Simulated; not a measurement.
Total energies of C$_{2}$H$_{2}$AlCl (`[Cl][Al]1[CH]=[CH]1`).

```xyz
6

Cl    2.8868   -0.4678    1.1793
Al    0.9893   -0.1603    0.4042
C    -0.6304   -0.5811   -0.3576
C    -0.5133    0.7665   -0.1096
H    -1.4809   -1.0967   -0.8003
H    -1.2516    1.5395   -0.3160
```

The species carries charge 0 and has multiplicity 1. All single points use the PBE0-D4/def2-TZVP geometry. Basis def2-TZVPP.

RPA on PBE orbitals: Hartree–Fock energy of these orbitals -778.31913 Eh, correlation -0.93122 Eh (frozen core).

| functional | energy without D4 (Eh) | D4 term (kJ/mol) |
| --- | --- | --- |
| LDA (SPW92) | -776.82314 | – |
| PBE | -779.65488 | -11.8 |
| revPBE | -779.92470 | -32.6 |
| BLYP | -780.05308 | -25.6 |
| r2SCAN | -779.98036 | -2.7 |
| B97M-V | -779.91274 | – |
| PBE0 | -779.72114 | -10.0 |
| B3LYP | -780.12109 | -19.3 |
| r2SCANh | -779.97302 | -3.0 |
| r2SCAN0 | -779.96278 | -3.3 |
| HSE06 (plane-wave form) | -779.70313 | -9.5 |
| BHLYP | -780.03679 | -16.4 |
| CAM-B3LYP | -780.05529 | -10.4 |
| LC-ωPBE | -779.80988 | – |
| ωB97X-V | -779.95023 | – |
| ωB97M-V | -780.01618 | – |
| B2PLYP | -779.76927 | – |
| PBE-QIDH | -779.53564 | – |

B3LYP takes the VWN-RPA correlation (the form of Gaussian; ORCA's B3LYP/G). HSE06 is the plane-wave form, built on full-range PBE exchange. The double hybrids freeze the cores in their second-order part.

LC-ωPBE has ω = 0.4 bohr⁻¹.

Wall-clock times of runs on this molecule (6 atoms): LC-wPBE/def2-TZVPP single point, 2.4 s; PBE0-D4/def2-TZVPP single point, 2.9 s; wB97X-V/def2-TZVPP single point, 7.5 s; wB97M-V/def2-TZVPP single point, 11 s; PBE0-D4/def2-TZVP relaxation, 18 s; PBE0-D4/def2-TZVP vibrational analysis, 74 s. They ran on 2 threads of Arm Neoverse V1. The hosts were shared with other jobs. The program was a development build.
